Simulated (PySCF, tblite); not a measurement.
Isomers of C2H9FSSi2, one GFN2-xTB conformer each. Single-point energies are computed at PBE0/pcSseg-1 (PySCF, gas phase, no added dispersion term), electronic only.

```tsv
SMILES	GFN2-xTB relative energy (kJ/mol)
C[SiH2]S[Si@@H](C)F	16.8
C[C@H](F)[SiH2]S[SiH3]	164.5
FCC[SiH2]S[SiH3]	158.4
CSC(F)([SiH3])[SiH3]	362.1
CC[Si@@H](F)S[SiH3]	0.0
F[SiH2][C@H]([SiH3])CS	163.0
CCS[Si@H](F)[SiH3]	99.4
C[Si@@H](CF)S[SiH3]	195.3
```

Conformers: `[CH3:1][SiH2:2][S:3][Si@@H:4]([CH3:5])[F:6]` with C1–Si2–S3–Si4 179°, Si2–S3–Si4–C5 -163°; `[CH3:1][C@H:2]([F:3])[SiH2:4][S:5][SiH3:6]` with C1–C2–Si4–S5 54°, C2–Si4–S5–Si6 52°; `[F:1][CH2:2][CH2:3][SiH2:4][S:5][SiH3:6]` with F1–C2–C3–Si4 -53°, C2–C3–Si4–S5 -173°, C3–Si4–S5–Si6 -178°; `[CH3:1][S:2][C:3]([F:4])([SiH3:5])[SiH3:6]` with C1–S2–C3–F4 -62°; `[CH3:1][CH2:2][Si@@H:3]([F:4])[S:5][SiH3:6]` with C1–C2–Si3–F4 64°, C2–Si3–S5–Si6 -164°; `[F:1][SiH2:2][C@H:3]([SiH3:4])[CH2:5][SH:6]` with F1–Si2–C3–Si4 61°, Si2–C3–C5–S6 -65°, C3–C5–S6–H 171°; `[CH3:1][CH2:2][S:3][Si@H:4]([F:5])[SiH3:6]` with C1–C2–S3–Si4 69°, C2–S3–Si4–F5 161°; `[CH3:1][Si@@H:2]([CH2:3][F:4])[S:5][SiH3:6]` with C1–Si2–C3–F4 -172°, C1–Si2–S5–Si6 -166°.

Problem. What does PBE0/pcSseg-1 give for the same structures?

Solution. 
| SMILES | PBE0/pcSseg-1 E (Eh) | PBE0/pcSseg-1 (kJ/mol) | GFN2-xTB (kJ/mol) | point group |
| --- | --- | --- | --- | --- |
| C[SiH2]S[Si@@H](C)F | -1158.14969 | 0.0 | 16.8 | C1 |
| CC[Si@@H](F)S[SiH3] | -1158.12819 | 56.5 | 0.0 | C1 |
| CCS[Si@H](F)[SiH3] | -1158.08331 | 174.3 | 99.4 | C1 |
| C[Si@@H](CF)S[SiH3] | -1158.05890 | 238.4 | 195.3 | C1 |
| F[SiH2][C@H]([SiH3])CS | -1158.05683 | 243.8 | 163.0 | C1 |
| FCC[SiH2]S[SiH3] | -1158.05273 | 254.6 | 158.4 | C1 |
| C[C@H](F)[SiH2]S[SiH3] | -1158.04840 | 265.9 | 164.5 | C1 |
| CSC(F)([SiH3])[SiH3] | -1157.97444 | 460.1 | 362.1 | C1 |

GFN2-xTB puts CC[Si@@H](F)S[SiH3] lowest instead; measured from each level's own lowest isomer, the values differ by up to 101.4 kJ/mol (C[C@H](F)[SiH2]S[SiH3]: 164.5 against 265.9). As drawn, the lowest has an Si–F bond, which the highest lacks. Neighbours about 10 kJ/mol apart or less (C[Si@@H](CF)S[SiH3] and F[SiH2][C@H]([SiH3])CS) can change places with a better method, another conformer or zero-point energy.

Problem. Which frontier levels, dipoles and rotational constants go with these structures?

Solution. 
| SMILES | HOMO (eV, PBE0/pcSseg-1) | LUMO (eV) | dipole (D) | A, B, C (MHz) |
| --- | --- | --- | --- | --- |
| C[SiH2]S[Si@@H](C)F | -7.40 | 0.34 | 0.72 | 4108, 919.5, 797.2 |
| CC[Si@@H](F)S[SiH3] | -7.50 | 0.03 | 0.93 | 4280, 904.9, 788.7 |
| CCS[Si@H](F)[SiH3] | -7.01 | -0.97 | 3.24 | 2125, 1312, 939.5 |
| C[Si@@H](CF)S[SiH3] | -7.20 | 0.10 | 1.81 | 2137, 1399, 903.4 |
| F[SiH2][C@H]([SiH3])CS | -6.96 | -0.01 | 1.44 | 1985, 1257, 882.3 |
| FCC[SiH2]S[SiH3] | -7.27 | -0.05 | 1.04 | 5633, 667.1, 618.0 |
| C[C@H](F)[SiH2]S[SiH3] | -7.31 | -0.14 | 1.56 | 2282, 1339, 1068 |
| CSC(F)([SiH3])[SiH3] | -6.73 | 0.06 | 1.39 | 2066, 1512, 1150 |

Problem. What happens when harmonic zero-point energies from GFN2-xTB frequencies are added?

Solution. 
| SMILES | ZPE (kJ/mol) | electronic (kJ/mol) | with ZPE (kJ/mol) |
| --- | --- | --- | --- |
| C[SiH2]S[Si@@H](C)F | 270.8 | 0.0 | 0.0 |
| CC[Si@@H](F)S[SiH3] | 270.1 | 56.5 | 55.7 |
| CCS[Si@H](F)[SiH3] | 267.8 | 174.3 | 171.3 |
| C[Si@@H](CF)S[SiH3] | 264.8 | 238.4 | 232.4 |
| F[SiH2][C@H]([SiH3])CS | 252.6 | 243.8 | 225.6 |
| FCC[SiH2]S[SiH3] | 262.4 | 254.6 | 246.2 |
| C[C@H](F)[SiH2]S[SiH3] | 262.4 | 265.9 | 257.6 |
| CSC(F)([SiH3])[SiH3] | 246.4 | 460.1 | 435.8 |

The zero-point energies span 24.4 kJ/mol. The lowest isomer stays, but the order above it changes.

Wall-clock times with 15 atoms in the input: PBE0/pcSseg-1 NMR shielding in PySCF (8 runs), 23 to 70 s each. They ran on one thread of various Arm Neoverse and Intel Xeon processors. Each time covers all that its run computed. The hosts were shared, so the times are rough.
